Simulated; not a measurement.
Species: B. Configuration: [He] 2s2 2p1. All-electron calculation, scalar-relativistic Kohn-Sham, RPBE, spin-polarised, spherical densities, point nucleus; open shells are filled with parallel spins first. Program: a radial shooting solver on a logarithmic mesh with Libxc functionals.

Unscreened Slater integrals over Kohn-Sham orbitals (cm^-1). They are taken over the spin-up orbitals.

F0(2p,2p): 89827
F2(2p,2p): 40303
F0(2p,2s): 95895
G1(2p,2s): 59110
F0(2p,1s): 130490
G1(2p,1s): 9995.6
F0(2s,2s): 103160
F0(2s,1s): 145790
G0(2s,1s): 9675.4
F0(1s,1s): 630760

Derived for the open shells (J is the average intra-shell exchange parameter used in DFT+U). 2p: J = F2/5 = 8061 cm^-1.

Timing: the run behind this took 0.1 s (wall time) on one thread (processor not recorded).
